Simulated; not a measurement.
## A barrier at the coupled-cluster level

Start structure (BNH$_{4}$Cl$_{2}$, closed shell), relaxed at PBE0-D4/def2-TZVP:

B1  (0.148, -0.112, -0.760)
H2  (1.103, 0.492, -1.160)
Cl3  (0.388, -1.933, -0.818)
Cl4  (-1.421, 0.461, -1.524)
H5  (-0.172, 1.219, 0.948)
N6  (-0.021, 0.223, 0.811)
H7  (-0.828, -0.280, 1.175)
H8  (0.804, -0.070, 1.328)
(Å)

The step: BHCl₂ ([Cl][BH][Cl]) + NH₃ → BNH₂Cl₂ ([NH2][B]([Cl])[Cl]) + H₂; bonds formed: H2–H5; dative contacts that become bonds: B1–N6; bonds broken: B1–H2, H5–N6. Program: an electronic-structure code. Basis: def2-TZVPP and def2-QZVPP. Cores are frozen in the correlated methods. Extrapolation: Hartree–Fock as exp(−7.88 √X), correlation as X^−2.97. Energies below are by CCSD(T) at an estimated basis limit (MP2 extrapolated from triple and quadruple zeta, plus CCSD(T) − MP2 in triple zeta).

(1) What are the electronic barrier and the energy of the step, from the start structure to the end structure? (An estimate is asked for; the value comes from the calculation.)

The T1 diagnostic stays at or below 0.011. The end structure is not quite a true minimum (one mode of 54i cm⁻¹).

Results:

(1) The calculation gives: Barrier 2.085 eV; step energy 0.132 eV (uphill); reverse barrier, their difference, 1.953 eV. Barrier and step energy count from the start structure, the reverse barrier from the end structure.

The saddle point: One imaginary mode of 1394i cm⁻¹.
```tsv
pair	start (Å)	saddle (Å)	end (Å)
B1–N6	1.62	1.54	1.38
H2–H5	2.57	0.99	0.75
B1–H2	1.20	1.38	3.21
H5–N6	1.02	1.39	3.73
```

Zero-point energy (harmonic, PBE0-D4): ZPE is 1.542 eV at the start and 1.337 eV at the saddle, so the barrier goes from 2.085 to 1.880 eV.

First-order rate constant out of the start structure at 898 K by transition-state theory, with harmonic vibrational free energies alone and no tunnelling: ΔA‡ = 1.919 eV, so k = (kB T/h) exp(−ΔA‡/kB T) ≈ 10^3 s⁻¹ (an order of magnitude at best: rotation, the number of equivalent paths and anharmonicity are left out).

The step is the kind of exchange with an N–H group that builds nitride films in atomic layer and chemical vapour deposition.

Labels in which every atom is bracketed show which atoms are joined, not bond orders.

For scale, one of the runs: CCSD(T)/def2-TZVPP, 202 basis functions, launched by `dft run in.yaml --threads 4 --pin off --events-out ev --progress --plain --max-ram 9574MiB`. Time: 39 s of wall clock on 4 CPU threads of an Arm Neoverse V2; the host was shared. Peak host memory: 2.4 GiB.
